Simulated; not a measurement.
C3H9ISn: structure from calculated spectroscopic constants

These gas-phase data were calculated for one isomer of C3H9ISn at PBE0-D3(BJ)/def2-SVP (harmonic, unscaled wavenumbers; equilibrium rotational constants with average atomic masses):

* rotational constants: 2.022, 0.7518, 0.6371 GHz
* all wavenumbers above 1500 cm⁻¹: 3202, 3190, 3152, 3137, 3131, 3074, 3073, 3047, 1918

Candidates:

(1) `[CH3][Sn]([CH3])([CH3])[I]`, a singlet
(2) `C[CH2][Sn@H]([CH3])[I]`, a singlet

Which structure fits?

Candidate (2). The band at 1918 cm⁻¹ lies where the Sn–H stretch is expected; (1) has no mode between 1650 and 2000 cm⁻¹.

The same quantities for all candidates:

|  | rotational constants (GHz) | wavenumbers above 1500 cm⁻¹ | E above the lowest, PBE0-D3(BJ)/def2-SVP (kcal/mol) |
| --- | --- | --- | --- |
| (1) | 2.381, 0.7018, 0.7017 | 3200, 3200, 3200, 3188, 3187, 3187, 3072, 3071, 3071 | 0.0 |
| (2) | 2.022, 0.7518, 0.6371 | 3202, 3190, 3152, 3137, 3131, 3074, 3073, 3047, 1918 | 6.8 |

Each candidate is one conformer. Atoms past krypton carry core potentials. Programs: an electronic-structure code.

Cost: 4 timed runs behind this (inputs of 14 atoms) took 41 s to 6.7 min of wall time each, on 2 threads of Arm Neoverse V1. Launch command: `dft run input.yaml --threads 2 --pin off --max-ram 4350MiB --events-out events.jsonl --progress --plain --runs-dir runs`. The hosts were shared, and the program was a development build.
